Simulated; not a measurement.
Results at the PBE0-D4/def2-TZVP geometry: size of the dipole moment (B3LYP/def2-TZVPP) 2.01 D; HOMO energy (PBE/def2-TZVPP) -5.95 eV; size of the dipole moment (PBE/def2-TZVPP) 1.92 D.

(1) Which molecule gave them?
A. `CC1(Cl)CB1F`
B. `C#C[SiH2][SiH2]C`
C. `NC(F)[SiH2]O`
D. `C[O][Al]([OH])[CH2]Cl`

## Answers

(1) A. The others give `C[O][Al]([OH])[CH2]Cl`: 1.55, -6.31, 1.42; `NC(F)[SiH2]O`: 1.34, -6.37, 1.27; `C#C[SiH2][SiH2]C`: 1.08, -6.55, 1.13.

B3LYP here is the variant with VWN-RPA as its local correlation; programs differ in this.

Wall time of a run on species here: PBE0-D4/def2-TZVP vibrational analysis, 2.1 min. It ran on 4 threads (processor not recorded). Development build of the program.
